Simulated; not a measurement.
Harmonic frequencies (cm⁻¹) at PBE0-D4/def2-TZVP from the program: 132, 236, 253, 455, 555, 611, 633, 1034, 1153, 1206, 1330, 1422, 2166, 3139, 3803.

Each molecule was computed in one conformer, which needn't be the lowest.

(1) Which molecule is it?
A. `FB1CB1F`
B. `O=C(S)[SeH]`
C. `OC(F)[TeH]`
D. `B[NH][AlH][Cl]`

Answers

(1) C.

Wall times of runs on species here: PBE0-D4/def2-TZVP vibrational analysis (4 runs), 60 s to 2.5 min each. They ran on 2 threads of various AMD EPYC, Arm Neoverse and Intel Xeon processors. Shared hosts; development build.
